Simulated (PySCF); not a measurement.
Bonds: In1-Te2 3.010 Å, Te2-C3 2.146 Å, Te2-C4 2.146 Å. In1 carries H11, H12, H13; C3 carries H5, H6, H7; C4 carries H8, H9, H10.

Geometry: PBE0-D3(BJ)/def2-SVP; GIAO shifts from PySCF, gas phase, scalar relativity only through the core potential, averaged over equivalent atoms.

At PBE0/pcSseg-1 (def2-TZVP on In, def2-TZVP on Te) (179 basis functions, 52 s wall time on 1 thread of an Arm Neoverse N1, shared host):
| atoms | δ (ppm) |
| --- | --- |
| C3/C4 | 9.6 |
| H11/H12/H13 | 4.86 |
| H5/H6/H7/H8/H9/H10 | 1.67 |

Scale: ¹³C (184.41 ppm), ¹H (31.27 ppm) vs TMS (reference shieldings calculated alike).

Task: Estimate the result of repeating the calculation with KT2/pcSseg-1 (def2-TZVP on In, def2-TZVP on Te).

Result: 
| atoms | δ at KT2/pcSseg-1 (def2-TZVP on In, def2-TZVP on Te) | change |
| --- | --- | --- |
| C3/C4 | 11.5 | +1.9 |
| H11/H12/H13 | 5.04 | +0.18 |
| H5/H6/H7/H8/H9/H10 | 1.73 | +0.06 |

Shifts are taken against calculated references (same method and geometry level): ¹³C (σ = 183.22 ppm) and ¹H (σ = 31.18 ppm) vs TMS.

The largest change is at C3/C4 (carbon bonded to Te, 3 H). Cost: 179 basis functions, 61 s wall time on 1 thread of an Arm Neoverse N1, shared host.

In, Te is described by an effective core potential, so it has no shielding of its own here; spin–orbit effects on the atoms bonded to it, which can be large, are absent, and the values of these neighbours are rough.
